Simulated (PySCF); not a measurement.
Match each property card to its molecule.

Structures:
1. `C1=NN=C2O[SiH2]CC2=N1`
2. `O[SiH](O)[GeH3]`
3. `C1(C=C([O-])CCC1)=O`
4. `O=C(F)[C@]12C[C@H]3C[C@H](C[C@H](C3)C1)C2`
5. `c1ccc([N+]([O-])=O)cc1C`

Card P (geometry PBE0-D3(BJ)/def2-SVP):
* Rotational constants A, B, C: 3.435, 1.828, 1.242 GHz
* 13C chemical shifts (computed TMS as zero) by class (GIAO PBE0/pcSseg-1): 188.5 (2 C), 102.1 (1 C), 41.4 (2 C), 26.4 (1 C) ppm
* Largest of the computed one-bond spin–spin couplings (means over like bonds) (B3LYP/pcJ-1, spin–dipole term left out): 13C–1H +155.0, 13C–1H +129.5 (×4), 13C–1H +128.0 (×2), 13C–13C +71.0 (×2), 13C–13C +36.4 (×2), 13C–13C +34.2 (×2), 17O–13C +30.9 (×2) Hz
* Isotropic shieldings of nuclei other than C and H, by class (GIAO PBE0/pcSseg-1): -127 (2 O) ppm
* Point group: Cs

Card Q (geometry PBE0-D3(BJ)/def2-SVP):
- Rotational constants A, B, C: 2.680, 0.988, 0.725 GHz
- Static isotropic polarisability (CAM-B3LYP/def2-SVPD): 98.2 au
- Lowest singlet excitation (TDDFT CAM-B3LYP/def2-SVPD): 4.08 eV (304 nm, f = 0.000)
- Vertical ionisation energy (ΔSCF CAM-B3LYP/def2-SVPD): 9.63 eV
- Lowest triplet excitation (Tamm–Dancoff) (TDA CAM-B3LYP/def2-SVPD): 3.41 eV

Card R (geometry GFN2-xTB):
* Rotational constants A, B, C: 3.627, 1.208, 0.922 GHz
* Static isotropic polarisability (wB97X-D/def2-SVPD): 87.9 au
* Point group: Cs
* 13C chemical shifts (computed TMS as zero) by class (GIAO PBE0/pcSseg-1): 174.5 (1 C), 156.9 (1 C), 155.0 (1 C), 16.6 (1 C) ppm
* Strongest line among the 8 lowest singlet transitions (TDDFT wB97X-D/def2-SVPD): S3 at 5.07 eV (245 nm, f = 0.123)
* Dipole moment (wB97X-D/def2-SVPD): 5.00 D
* Lowest singlet excitation (TDDFT wB97X-D/def2-SVPD): 3.28 eV (378 nm, f = 0.005)

Card S (geometry PBE0-D3(BJ)/def2-SVP):
- Rotational constants A, B, C: 1.485, 0.696, 0.658 GHz
- Static isotropic polarisability (B3LYP/def2-SVPD): 118.6 au
- HOMO energy (B3LYP/def2-SVPD): -8.05 eV
- Lowest singlet excitation (TDDFT B3LYP/def2-SVPD): 5.83 eV (213 nm, f = 0.002)
- Dipole moment (B3LYP/def2-SVPD): 3.60 D

Card T (geometry PBE0-D3(BJ)/def2-SVP):
- Rotational constants A, B, C: 6.192, 1.782, 1.503 GHz
- Dipole moment (PBE0-D3(BJ)/def2-SVP): 2.38 D

Each SMILES stands for a single optimised conformer of the isolated species, non-relativistic unless stated. Electronic properties by PySCF. NMR classes are plain means over equivalent atoms (diastereotopic ones count apart unless rotation or inversion swaps them), as if these changed places fast.

Q: Which card belongs to which structure?

A: P = 3, Q = 5, R = 1, S = 4, T = 2. What ties each card to its structure:
- 1 (card R), C4H5N3OSi, monoisotopic mass 139.0 u, 9 heavy atoms: 4 C in 4 classes; the least shielded carbon (174.5 ppm) is an aromatic carbon bearing oxygen; an asymmetric top with C = 0.922 GHz; polarisability 87.9 au for 72 electrons; dipole 5.00 D.
- 2 (card T), GeH6O2Si, monoisotopic mass 139.9 u, 4 heavy atoms: an asymmetric top with C = 1.503 GHz, the highest such constant on the cards; dipole 2.38 D.
- 3 (card P), [C6H7O2]-, monoisotopic mass 111.0 u, 8 heavy atoms: 6 C in 4 classes; the least shielded carbon (188.5 ppm) is a carbon bonded to 2 C and O; an asymmetric top with C = 1.242 GHz.
- 4 (card S), C11H15FO, monoisotopic mass 182.1 u, 13 heavy atoms: an asymmetric top with C = 0.658 GHz, the lowest such constant on the cards; polarisability 118.6 au for 98 electrons; dipole 3.60 D.
- 5 (card Q), C7H7NO2, monoisotopic mass 137.0 u, 10 heavy atoms: an asymmetric top with C = 0.725 GHz; polarisability 98.2 au for 72 electrons.

Wall times: PBE0/pcSseg-1 NMR shielding (2 runs, 14 to 15 atoms), 38 to 89 s each; PBE0-D3(BJ)/def2-SVP geometry optimisation (4 runs, 10 to 28 atoms), 60 s to 8.5 min each; TDDFT wB97X-D/def2-SVPD (14 atoms), 1.7 min; B3LYP/pcJ-1 indirect spin-spin coupling (15 atoms), 1.8 min; TDDFT CAM-B3LYP/def2-SVPD (17 atoms), 3.4 min; TDDFT B3LYP/def2-SVPD (28 atoms), 3.9 min. They ran on one thread of various AMD EPYC and Arm Neoverse processors (where recorded). The times give a sense of scale, and aren't a controlled comparison. Some hosts were shared with other jobs, which can slow a run.
